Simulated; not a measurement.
Task: Pu II, configuration [Rn] 5f4 7s1 7p2 (not the ground configuration). Method: scalar-relativistic Kohn-Sham, PBEsol, spin-polarised, spherical densities, finite nucleus; open shells are filled with parallel spins first (spin-orbit coupling, left out, can overturn this in heavy ions); Fermi nuclear charge, rms radius 5.8948 fm; computed with a radial shooting solver on a logarithmic mesh with Libxc functionals. Some entries of the table are withheld. Estimate them.

orbital  occ.  eigenvalue (eV)  <1/r> (bohr^-1)  <r^2> (bohr^2)
1s up       1        -122156.3            127.4       0.0002465
1s down     1        -122156.2            127.4       0.0002465
2s up       1        -23048.60            30.05        0.003671
2s down     1        -23048.58            30.05        0.003671
2p up       3        -19023.84            24.82        0.003317
2p down     3        -19023.81            24.82        0.003317
3s up       1        -5875.555            11.06         0.02351
3s down     1        -5875.096            11.06         0.02351
3p up       3        -4763.548            9.596         0.02541
3p down     3        -4763.069            9.596         0.02540
3d up       5        -3826.348            8.881         0.02119
3d down     5        -3825.968            8.881         0.02119
4s up       1        -1530.407            4.836          0.1080
4s down     1        -1530.082            4.835          0.1080
4p up       3        -1167.185            4.233          0.1267
4p down     3        -1166.898            4.233          0.1267
4d up       5        -811.4614            3.824          0.1379
4d down     5        -811.1458            3.824          0.1378
4f up       7        -438.4718            3.484          0.1354
4f down     7        -438.0032            3.484          0.1353
5s up       1        -358.8283            2.198          0.4569
5s down     1        -357.3067            2.203          0.4553
5p up       3        -245.1364            1.892          0.5821
5p down     3        -243.1658            1.897          0.5795
5d up       5        -127.9058            1.578          0.7997
5d down     5        -125.4851            1.584          0.7961
6s up       1         -68.0735              (1)           2.123
6s down     1         -65.5925              (2)           2.147
6p up       3         -39.4697           0.7724             (3)
6p down     3         -37.4706           0.7649             (4)
5f up       4         -21.6566            1.059           1.846
5f down     0         -19.0893            1.053           1.890
7s up       1         -13.7217           0.3794             (5)
7s down     0         -11.7033           0.3879             (6)
7p up       2          -8.3267           0.2968           19.50

Result: 
(1) 6s up <1/r> (bohr^-1): 0.9586
(2) 6s down <1/r> (bohr^-1): 0.9518
(3) 6p up <r^2> (bohr^2): 3.157
(4) 6p down <r^2> (bohr^2): 3.195
(5) 7s up <r^2> (bohr^2): 12.17
(6) 7s down <r^2> (bohr^2): 11.76

The run behind this took 0.39 s of wall time on one thread (processor not recorded).
